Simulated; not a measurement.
The numbers below are computed, except where a source is named.
Cu2+, 27 electrons, occupied as [Ar] 3d9. Code: a radial shooting solver on a logarithmic mesh with Libxc functionals. Model: non-relativistic Kohn-Sham, PBE, spin-unpolarised, spherical densities, point nucleus.

Normalised radial functions P(r) = r R(r), r in bohr:

r,3s,3d
0.002608,0.0869,0.0000
0.003424,0.1113,0.0000
0.004494,0.1415,0.0000
0.005899,0.1780,0.0001
0.007743,0.2208,0.0001
0.01016,0.2688,0.0003
0.01334,0.3188,0.0005
0.01751,0.3645,0.0012
0.02298,0.3953,0.0026
0.03017,0.3951,0.0054
0.0396,0.3434,0.0113
0.05197,0.2197,0.0229
0.06822,0.0134,0.0450
0.08955,-0.2587,0.0851
0.1175,-0.5335,0.1536
0.1543,-0.6961,0.2617
0.2025,-0.6115,0.4159
0.2658,-0.2070,0.6086
0.3489,0.4297,0.8092
0.4579,1.0357,0.9665
0.6011,1.3141,1.0244
0.789,1.1633,0.9590
1.036,0.7561,0.7965
1.359,0.3584,0.5880
1.784,0.1184,0.3805
2.342,0.0251,0.2085
3.074,0.0030,0.0911
4.035,0.0002,0.0288
5.296,0.0000,0.0059
6.952,0.0000,0.0007
9.125,0.0000,0.0000

3s: eigenvalue -136.54 eV, 2 radial nodes at r = 0.0692, 0.292 bohr, <r> = 0.720 bohr, 90 % of the charge inside 1.08 bohr. 3d: eigenvalue -29.838 eV, 0 radial nodes, <r> = 0.918 bohr, 90 % of the charge inside 1.59 bohr.

Run time: the run behind this needed 0.08 s of wall time on one thread (processor not recorded).
